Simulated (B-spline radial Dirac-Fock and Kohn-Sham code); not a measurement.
Method: relaxed Dirac-Fock hole states (ΔSCF) with Breit and QED corrections and a finite nucleus. Computed with an atomic code on a B-spline grid. Correlation energy is missing from these numbers.

Q: An atom or ion in its tabulated ground configuration has these computed binding energies (the last is its least bound level). Which is it?

| level | binding energy (eV) |
| --- | --- |
| 1s | 46253.4 |
| 2s | 8483.7 |
| 2p1/2 | 8067.6 |
| 2p3/2 | 7512.3 |
| 3p1/2 | 2469.5 |
| 3d3/2 | 2053.9 |
| 4p | 1092.4 |

A: Pm²⁹⁺: Z = 61 with 32 electrons, [Ar] 3d10 4s2 4p2. The hydrogen-like estimate √(E/Ry) = 58.3 for the K level lies 2.7 below Z (screening lowers it, relativity raises it); the outermost level, at 1092.4 eV, points to the charge.

Q: Identify the element and charge state from the binding energies below (tabulated ground configuration; the least bound level is included).

```tsv
level	binding energy (eV)
K	120188.9
L1	23943.0
L3	19119.9
M1	7226.6
N3	2435.5
N4	2165.2
N6,7	1773.7
```

A: Np³⁹⁺: Z = 93 with 54 electrons, [Kr] 4d10 4f8. The hydrogen-like estimate √(E/Ry) = 94.0 for the K level lies 1.0 above Z (screening lowers it, relativity raises it); the outermost level, at 1773.7 eV, points to the charge.

Q: Identify the element and charge state from the binding energies below (tabulated ground configuration; the least bound level is included).

```csv
level,binding energy (eV)
K,31361.1
L1,6517.7
L2,6224.8
L3,5990.0
M1,2533.1
"M2,3",2403.7
```

A: Sn³⁶⁺: Z = 50 with 14 electrons, [Ne] 3s2 3p2. The hydrogen-like estimate √(E/Ry) = 48.0 for the K level lies 2.0 below Z (screening lowers it, relativity raises it); the outermost level, at 2403.7 eV, points to the charge.

Q: An atom or ion in its tabulated ground configuration has these computed binding energies (the last is its least bound level). Which is it?

```tsv
level	binding energy (eV)
1s	2979.8
2s	417.7
2p1/2	348.4
2p3/2	346.7
```

A: Cl⁷⁺: Z = 17 with 10 electrons, [He] 2s2 2p6. The hydrogen-like estimate √(E/Ry) = 14.8 for the K level lies 2.2 below Z; the outermost level, at 346.7 eV, points to the charge.

Q: Identify the element and charge state from the binding energies below (tabulated ground configuration; the least bound level is included).

```
level  binding energy (eV)
   1s              54541.3
   2s              12376.5
2p1/2              11989.3
2p3/2              11272.6
```

A: Gd⁵⁴⁺: Z = 64 with 10 electrons, [He] 2s2 2p6. The hydrogen-like estimate √(E/Ry) = 63.3 for the K level lies 0.7 below Z (screening lowers it, relativity raises it); the outermost level, at 11272.6 eV, points to the charge.
